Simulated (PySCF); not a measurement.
Species: Cu(CO)(SH), CHCuOS (singlet state).
SMILES: `[O+]#[C-]->[Cu][SH]`

The closed-shell ground state was solved at several levels (PySCF, density fitting, gas phase, non-relativistic). Isolated species at its PBE0-D3(BJ)/def2-SVP geometry, gas phase.

| level | basis functions | HOMO (eV) | LUMO (eV) | gap (eV) | dipole (D) |
| --- | --- | --- | --- | --- | --- |
| B3LYP/pcSseg-1 (pcSseg-2 on Cu) | 136 | -6.13 | -2.67 | 3.46 | 4.06 |
| wB97X-D/def2-SVPD | 112 | -8.22 | -0.89 | 7.33 | 4.74 |
| PBE/pcSseg-1 (pcSseg-2 on Cu) | 136 | -5.42 | -3.31 | 2.11 | 3.39 |

(1) What might PBE0/pcSseg-1 (pcSseg-2 on Cu) (136 basis functions) give for the same quantities?

(2) Over all these levels, which gives the widest orbital gap and which the narrowest?

(3) In the pcSseg-1 (pcSseg-2 on Cu) basis, how does the gap go with the fixed share of exact exchange?

(4) How far do the dipole and the HOMO energy spread over the levels?

Answers

(1) HOMO -6.35 eV, LUMO -2.45 eV, gap 3.90 eV, dipole 4.32 D.

(2) wB97X-D/def2-SVPD (range-separated hybrid) has the widest, 7.33 eV, and PBE/pcSseg-1 (pcSseg-2 on Cu) (GGA) the narrowest, 2.11 eV. Functional and basis both differ between the two, so the spread mixes both effects.

(3) PBE (0 %) 2.11 eV; B3LYP (20 %) 3.46 eV; PBE0 (25 %) 3.90 eV. Each rise in the share widens the gap here.

(4) The dipole runs from 3.39 to 4.74 D (mean 4.13 D) and the HOMO from -8.22 to -5.42 eV.

Wall-clock times with 5 atoms in the input: B3LYP/pcSseg-1 Cu:pcSseg-2 NMR shielding, 7.5 s; TDDFT wB97X-D/def2-SVPD, 9.2 s; PBE0/pcSseg-1 Cu:pcSseg-2 NMR shielding, 11 s; PBE/pcSseg-1 Cu:pcSseg-2 NMR shielding, 15 s. They ran on one thread (processor not recorded). This isn't a like-for-like benchmark.
